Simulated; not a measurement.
Results of a calculation; reference values are marked as such.
The einsteinium ion Es39+, configuration [Kr] 4d10 4f14. Level of theory: non-relativistic Kohn-Sham, LDA (Slater exchange, Perdew-Wang correlation), spin-unpolarised, spherical densities, point nucleus; relativity is left out, which matters for an element this heavy (a radial shooting solver on a logarithmic mesh with Libxc functionals).

Unscreened Slater integrals over Kohn-Sham orbitals (hartree).

integral,value
"F0(4f,4f)",3.0843
"F2(4f,4f)",1.6307
"F4(4f,4f)",1.0631
"F6(4f,4f)",0.77744
"F0(4f,4d)",2.9303
"F2(4f,4d)",1.4584
"F4(4f,4d)",0.94458
"G1(4f,4d)",1.5093
"G3(4f,4d)",1.0336
"G5(4f,4d)",0.75693
"F0(4f,4p)",2.8808
"F2(4f,4p)",1.4338
"G2(4f,4p)",1.1027
"G4(4f,4p)",0.81319
"F0(4f,4s)",2.8665
"G3(4f,4s)",0.91200
"F0(4d,4d)",2.8426
"F2(4d,4d)",1.4576
"F4(4d,4d)",0.98944
"F0(4d,4p)",2.7985
"F2(4d,4p)",1.4409
"G1(4d,4p)",1.7616
"G3(4d,4p)",1.1342
"F0(4d,4s)",2.7844
"G2(4d,4s)",1.3431
"F0(4p,4p)",2.7649
"F2(4p,4p)",1.4518
"F0(4p,4s)",2.7519
"G1(4p,4s)",1.8622
"F0(4s,4s)",2.7407

The run behind this took 0.07 s on one thread (processor not recorded).
